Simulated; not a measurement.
Reactions of AlBrH4Si, SMILES `[SiH3][AlH][Br]`.

Gas-phase electronic energies from the program, PBE0-D4/def2-TZVP geometries. CCSD(T)/CBS is the MP2 limit (def2-TZVPP, def2-QZVPP) plus CCSD(T) − MP2 in def2-TZVPP, frozen cores. This one scheme is used for every species. Functionals use def2-TZVPP. Elements past krypton have def2 core potentials. For Br, Ge, I, Sn outer-core shells are correlated without core-valence functions, which leaves a few kJ/mol of doubt a bond. Scalar relativity is left out up to krypton. One conformer a species, not always the lowest. Close contacts that the SMILES don't draw, and that count in the energies: Al···F 1.99 Å in `F[CH](F)[AlH][SiH3]`.

| reaction | r2SCAN-D4 (kJ/mol) |
| --- | --- |
| `[SiH3][AlH][Br]` + `CC(=O)O[SiH3]` → `O=C([SiH3])O[SiH3]` + `[CH3][AlH][Br]` | 8 |
| `[SiH3][AlH][Br]` + `[OH][Sn][O][SiH3]` → `[SiH3][O][Sn][O][SiH3]` + `[AlH2][Br]` | -87 |
| `[SiH3][AlH][Br]` + `BC(F)F` → `F[CH](F)[AlH][SiH3]` + `BBr` | 87 |
| `[SiH3][AlH][Br]` + `C[O][Zn][Cl]` → `[SiH3][Zn][Cl]` + `C[O][AlH][Br]` | -153 |
| `[SiH3][AlH][Br]` + `[CH3][AlH][CH2]CCl` → `[SiH3][AlH][CH2]CCl` + `[CH3][AlH][Br]` | -3 |
| `[SiH3][AlH][Br]` + `COC(Cl)I` → `C[O][AlH][Br]` + `[SiH3]C(Cl)I` | -178 |
| `[SiH3][AlH][Br]` + `[BH2][SnH2][CH2]F` → `F[CH2][AlH][Br]` + `[BH2][SnH2][SiH3]` | -39 |
| `[SiH3][AlH][Br]` + `OB[SiH3]` → `[SiH3]BO[SiH3]` + `[AlH2][Br]` | -65 |
| `[SiH3][AlH][Br]` + `[GeH3][SiH2][GeH2][SiH2][GeH3]` → `[SiH3][GeH2][SiH2][GeH2][SiH2][GeH3]` + `[AlH2][Br]` | -14 |
| `[SiH3][AlH][Br]` + H₂ → `[AlH2][Br]` + SiH₄ | -6 |

(1) Give the CCSD(T)/CBS values in the same order. (An estimate is asked.)

Largest T1 diagnostic: 0.016, for `[OH][Sn][O][SiH3]`.

Results:

(1) Computed: 6, -96, 92, -147, -3, -192, -36, -73, -18, -11 kJ/mol.

Wall-clock times of runs on species here (2 to 20 atoms): PBE0-D4/def2-TZVPP single point (26 runs), 0.05 to 8 s each on 2 to 6 threads, plus one NVIDIA H100 GPU for 3 of the runs; PBE0-D4/def2-TZVP vibrational analysis (19 runs), 0.15 s to 3.9 min each on 2 to 4 threads, plus one NVIDIA H100 GPU for one of the runs. They ran on various AMD EPYC, Arm Neoverse and Intel Xeon processors (where recorded). Some hosts and some GPUs were shared, and the program was a development build.
